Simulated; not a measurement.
Cf11+, 87 electrons, occupied as [Hg] 5f5 6p2.

All-electron calculation, scalar-relativistic Kohn-Sham, BLYP, spin-polarised, spherical densities, finite nucleus; open shells are filled with parallel spins first (spin-orbit coupling, left out, can overturn this in heavy ions); Fermi nuclear charge, rms radius 5.84 fm (estimated from 0.836 A^(1/3) + 0.57 fm). Program: a radial shooting solver on a logarithmic mesh with Libxc functionals.

Energy parts (Ry):
total: -65764.1677
kinetic: 79511.6925
electron-nucleus: -167279.6830
Hartree: 23052.4369
exchange-correlation: -1048.6141

Orbitals (lengths in bohr, moments of r in powers of bohr; r(90%) holds 90 % of the orbital's charge):
1s up: occ. 1; eigenvalue (Ry) -9972.598; r(90%) 0.0231
1s down: occ. 1; eigenvalue (Ry) -9972.588; r(90%) 0.0231
2s up: occ. 1; eigenvalue (Ry) -1922.535; r(90%) 0.0815
2s down: occ. 1; eigenvalue (Ry) -1922.527; r(90%) 0.0815
2p up: occ. 3; eigenvalue (Ry) -1562.425; r(90%) 0.0809
2p down: occ. 3; eigenvalue (Ry) -1562.415; r(90%) 0.0809
3s up: occ. 1; eigenvalue (Ry) -505.3771; r(90%) 0.198
3s down: occ. 1; eigenvalue (Ry) -505.3031; r(90%) 0.198
3p up: occ. 3; eigenvalue (Ry) -406.8507; r(90%) 0.210
3p down: occ. 3; eigenvalue (Ry) -406.7722; r(90%) 0.210
3d up: occ. 5; eigenvalue (Ry) -329.3747; r(90%) 0.198
3d down: occ. 5; eigenvalue (Ry) -329.3114; r(90%) 0.198
4s up: occ. 1; eigenvalue (Ry) -143.4134; r(90%) 0.413
4s down: occ. 1; eigenvalue (Ry) -143.3601; r(90%) 0.413
4p up: occ. 3; eigenvalue (Ry) -111.2844; r(90%) 0.453
4p down: occ. 3; eigenvalue (Ry) -111.2376; r(90%) 0.452
4d up: occ. 5; eigenvalue (Ry) -81.78955; r(90%) 0.479
4d down: occ. 5; eigenvalue (Ry) -81.73741; r(90%) 0.478
4f up: occ. 7; eigenvalue (Ry) -51.61114; r(90%) 0.484
4f down: occ. 7; eigenvalue (Ry) -51.53496; r(90%) 0.484
5s up: occ. 1; eigenvalue (Ry) -43.09339; r(90%) 0.826
5s down: occ. 1; eigenvalue (Ry) -42.86135; r(90%) 0.824
5p up: occ. 3; eigenvalue (Ry) -32.77817; r(90%) 0.937
5p down: occ. 3; eigenvalue (Ry) -32.49367; r(90%) 0.934
5d up: occ. 5; eigenvalue (Ry) -22.63019; r(90%) 1.09
5d down: occ. 5; eigenvalue (Ry) -22.29959; r(90%) 1.08
6s up: occ. 1; eigenvalue (Ry) -16.21551; r(90%) 1.63
6s down: occ. 1; eigenvalue (Ry) -15.82598; r(90%) 1.64
6p up: occ. 2; eigenvalue (Ry) -13.06307; r(90%) 1.87
5f up: occ. 5; eigenvalue (Ry) -12.98658; r(90%) 1.40
6p down: occ. 0; eigenvalue (Ry) -12.71575; r(90%) 1.90
5f down: occ. 0; eigenvalue (Ry) -12.61298; r(90%) 1.41

The highest occupied level is 5f up at -176.69 eV. Spin moment in Bohr magnetons: 7. The electron density at the nucleus is 1.15e+07 e/bohr^3 (large components only).

The calculation behind this took 0.3 s on one thread (processor not recorded).
